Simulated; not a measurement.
`C[N]1B[SiH2][AlH]1`. The species carries charge 0 and has multiplicity 1. All single points use the PBE0-D4/def2-TZVP geometry.

```xyz
12

C    -0.640    1.786    0.509
N    -0.142    0.455    0.226
B    -0.166   -0.139   -1.051
Si    0.660   -2.004   -0.859
Al    0.624   -0.865    1.246
H    -1.029    2.256   -0.398
H     0.152    2.423    0.913
H    -1.442    1.755    1.251
H    -0.614    0.444   -2.002
H    -0.235   -3.172   -1.091
H     1.955   -2.249   -1.551
H     0.876   -0.691    2.807
```

Problem. What is the dipole moment at ωB97M-V/def2-TZVPP? (Estimate.)

Solution. Computed: 1.79 D, with components (-0.21, 1.18, 1.33) D in this frame, pointing from negative to positive charge.

Problem. And with PBE, r2SCAN, B3LYP? (Estimate.)

Solution. The program gave: PBE 1.91 D, r2SCAN 1.88 D, B3LYP 1.77 D.

Problem. Give the Mulliken charges with ωB97M-V, B3LYP, PBE in def2-TZVPP. (An estimate is asked.)

Solution. Computed: 
| atom | ωB97M-V | B3LYP | PBE |
| --- | --- | --- | --- |
| C1 | -0.24 | -0.18 | -0.19 |
| N2 | -0.19 | -0.17 | -0.08 |
| B3 | -0.04 | 0.03 | 0.01 |
| Si4 | -0.05 | -0.02 | -0.07 |
| Al5 | 0.25 | 0.28 | 0.23 |
| H6 | 0.11 | 0.09 | 0.09 |
| H7 | 0.12 | 0.10 | 0.10 |
| H8 | 0.12 | 0.10 | 0.10 |
| H9 | 0.08 | 0.02 | 0.01 |
| H10 | -0.03 | -0.07 | -0.06 |
| H11 | -0.03 | -0.07 | -0.06 |
| H12 | -0.08 | -0.12 | -0.10 |

B3LYP here is the variant with VWN-RPA as its local correlation; programs differ in this.

Wall times of runs on this molecule (12 atoms): PBE0-D4/def2-TZVPP single point, 3.6 s; B97M-V/def2-TZVPP single point, 12 s; wB97M-V/def2-TZVPP single point, 14 s; PBE0-D4/def2-TZVP relaxation, 1.7 min; PBE0-D4/def2-TZVP vibrational analysis, 3 min. They ran on 4 threads of Arm Neoverse V1. The hosts were shared, and the program was a development build.
